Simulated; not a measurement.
Cu(THT)(OtBu) (C₈H₁₇CuOS) was relaxed with PBE-D4 (def2-SVP) in these states: charge +1 doublet, charge -1 doublet, neutral singlet. The geometries follow in no particular order.

A:

```xyz
28

Cu   -0.2416   -0.1078   -0.2457
S    -2.0957    0.7418   -0.9609
C    -1.8084    2.5887   -0.7406
C    -2.6318    3.0231    0.4798
C    -2.7521    1.8201    1.4244
C    -3.1796    0.6450    0.5517
H    -2.1121    3.0939   -1.6774
H    -0.7206    2.7242   -0.5971
H    -2.1619    3.8975    0.9743
H    -3.6459    3.3375    0.1545
H    -1.7692    1.5933    1.8906
H    -3.4816    2.0025    2.2405
H    -3.0257   -0.3500    1.0090
H    -4.2335    0.7341    0.2168
O     1.2763   -0.7104    0.5057
C     2.1522   -1.5850   -0.1582
C     2.7144   -0.9174   -1.4315
C     3.3052   -1.8930    0.8191
C     1.4282   -2.8945   -0.5371
H     3.4613   -1.5485   -1.9590
H     1.8813   -0.7020   -2.1357
H     3.1906    0.0481   -1.1654
H     3.8088   -0.9489    1.1093
H     4.0591   -2.5786    0.3799
H     2.8984   -2.3550    1.7411
H     0.6015   -2.6699   -1.2461
H     0.9815   -3.3488    0.3706
H     2.1009   -3.6399   -1.0127
```

B:

Cartesian coordinates in Å:
```
Cu 0.028 0.345 1.020
S -1.867 -0.538 1.725
C -2.336 -1.782 0.399
C -3.663 -1.274 -0.173
C -3.609 0.258 -0.186
C -3.179 0.690 1.213
H -2.404 -2.769 0.895
H -1.524 -1.809 -0.352
H -3.824 -1.699 -1.185
H -4.504 -1.619 0.464
H -2.876 0.617 -0.940
H -4.591 0.707 -0.440
H -2.759 1.711 1.283
H -3.989 0.584 1.961
O 1.464 1.185 0.308
C 2.590 0.591 -0.271
C 2.412 -0.918 -0.463
C 2.875 1.332 -1.598
C 3.747 0.898 0.743
H 3.318 -1.387 -0.895
H 2.209 -1.415 0.509
H 1.569 -1.117 -1.158
H 2.044 1.162 -2.310
H 3.813 0.944 -2.042
H 2.980 2.420 -1.426
H 3.543 0.407 1.714
H 3.852 1.988 0.894
H 4.683 0.490 0.313
```

C:

| atom | x (Å) | y (Å) | z (Å) |
| --- | --- | --- | --- |
| Cu1 | 0.625 | -0.758 | 0.177 |
| S2 | 0.834 | -0.281 | 2.375 |
| C3 | 2.367 | -0.109 | -0.535 |
| C4 | 2.897 | 1.204 | 0.019 |
| C5 | 3.096 | 1.248 | 1.543 |
| C6 | 1.804 | 1.275 | 2.368 |
| H7 | 2.213 | -0.046 | -1.638 |
| H8 | 3.084 | -0.939 | -0.337 |
| H9 | 3.882 | 1.472 | -0.449 |
| H10 | 2.213 | 2.040 | -0.264 |
| H11 | 3.704 | 0.372 | 1.864 |
| H12 | 3.691 | 2.159 | 1.800 |
| H13 | 2.056 | 1.501 | 3.429 |
| H14 | 1.167 | 2.119 | 2.014 |
| O15 | -0.804 | -1.633 | -0.708 |
| C16 | -2.027 | -0.991 | -0.841 |
| C17 | -1.841 | 0.469 | -1.330 |
| C18 | -2.880 | -1.766 | -1.875 |
| C19 | -2.759 | -0.971 | 0.525 |
| H20 | -2.803 | 1.003 | -1.502 |
| H21 | -1.253 | 1.034 | -0.575 |
| H22 | -1.260 | 0.466 | -2.276 |
| H23 | -2.349 | -1.786 | -2.850 |
| H24 | -3.891 | -1.326 | -2.027 |
| H25 | -2.996 | -2.817 | -1.537 |
| H26 | -2.117 | -0.453 | 1.269 |
| H27 | -2.903 | -2.013 | 0.878 |
| H28 | -3.753 | -0.470 | 0.483 |

Problem. Judge from the bond lengths which geometry belongs to which state (an estimate).

Solution. A is the neutral singlet (S2–C3 1.882 Å, Cu1–S2 2.161 Å, Cu1–O15 1.798 Å); B is the charge +1 doublet (S2–C3 1.878 Å, Cu1–S2 2.206 Å, Cu1–O15 1.810 Å); C is the charge -1 doublet (S2–C3 3.294 Å, Cu1–S2 2.259 Å, Cu1–O15 1.895 Å).

At PBE-D4/def2-SVP the highest occupied level of the relaxed charge -1 doublet lies above zero (up to 0.67 eV). By energy differences its removal costs 0.80 eV (each at its own geometry, to the charge 0 singlet, at PBE0-D4/def2-TZVP).

Time and hardware: 3 timed runs behind this (PBE-D4/def2-SVP relaxation; inputs of 28 atoms) took 12 s to 2.8 min of wall time each, on one NVIDIA H100 GPU, with 2 threads of AMD EPYC 7R13. Launch command: `dft run in.yaml --threads 2 --pin off --events-out ev --progress --plain --max-ram 22528MiB --backend cuda --devices 0, --max-vram 18GiB`. The hosts and some GPUs were shared with other jobs. The program was a development build.
